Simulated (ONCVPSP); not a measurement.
Transferability test, ONCV potential for Mn (Z = 25)

ONCVPSP 4.0.1 input, shortened (lines: element, Z, core and valence counts, functional; n l f; lmax; l rc ep ncon nbas qcut; lloc lpopt rc5 dvloc0; l nproj debl; icmod fcfact rcfact), PBEsol, scalar-relativistic:

```
  Mn 25.00    5    3  -116133      upf
    1    0    2.00
    2    0    2.00
    2    1    6.00
    3    0    2.00
    3    1    6.00
    3    2    5.00
    4    0    1.50
    4    1    0.50
    2
    0    1.95    0.00    4    8    2.90
    1    3.65    0.00    4    8    2.30
    2    1.05    0.00    4    9   14.70
    4    5    0.90    0.00
    0    2    1.40
    1    2    1.50
    2    2    4.00
    0    0.00    0.00
```

Energies are relative to the spin-unpolarised reference configuration 3d5 4s1.5 4p0.5; without spin polarisation the order of configurations can differ from experiment. Not all tests gave a result: 1 of 4 tests not solved or not reliable.

```tsv
valence configuration	charge	ΔE all-electron (eV)	error AE − PS (meV)
3d5 4s2 4p0	0	-1.916	+1.2
3d5 4s1 4p0	+1	6.517	-6.9
3d6 4s0 4p0	+1	4.860	-177
```

Levels in the configuration 3d5 4s2 4p0:

```json
{"level": "3d", "all-electron (eV)": "-6.794", "pseudo (eV)": "-6.811"}
{"level": "4s", "all-electron (eV)": "-5.125", "pseudo (eV)": "-5.125"}
```

Note: ghosts flagged at negative energy: s at -79.4 eV; GHOST(+) flagged for p at 11.3 eV. A true bound ghost makes a file unfit for plane-wave use.

The ONCVPSP run behind this needed 3.8 s of wall time on one thread (processor not recorded).
